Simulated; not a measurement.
Valence configurations of Es III (all share [Rn]). All-electron calculation, scalar-relativistic Kohn-Sham, PBE, spin-unpolarised, spherical densities, finite nucleus; Fermi nuclear charge, rms radius 5.85 fm (estimated from 0.836 A^(1/3) + 0.57 fm). Program: a radial shooting solver on a logarithmic mesh with Libxc functionals. Energies are relative to 5f11; eigenvalues in eV.

| valence | E (eV) | e(5f) | e(6d) | e(7p) | e(7s) |
|---|---|---|---|---|---|
| 5f11 | 0.000 | -19.038 | - | - | - |
| 5f10 6d1 | 7.436 | -23.438 | -14.580 | - | - |
| 5f9 7s2 | 15.755 | -31.584 | - | - | -19.070 |
| 5f8 6d1 7s2 | 30.761 | -36.443 | -19.801 | - | -19.850 |
| 5f10 7p1 | 11.658 | -26.696 | - | -12.216 | - |
| 5f9.5 6d1 7p0.5 | 14.516 | -27.333 | -16.454 | -11.744 | - |
| 5f9.5 6d1 7s0.5 | 11.470 | -26.529 | -15.835 | - | -17.381 |
| 5f9 7s1.5 7p0.5 | 19.099 | -32.387 | - | -12.816 | -19.539 |
| 5f10 7s1 | 5.603 | -25.072 | - | - | -17.336 |
| 5f9.5 7s1 7p0.5 | 13.259 | -29.088 | - | -12.301 | -18.690 |

NIST lists [Rn] 5f11 as the ground configuration; this level of theory agrees among the configurations tried. The energies are those of spherical spin-averaged densities, not of single terms.

Run times: 10 timed runs behind this took 0.23 to 0.25 s of wall time each (median 0.24 s), on one thread (processor not recorded).
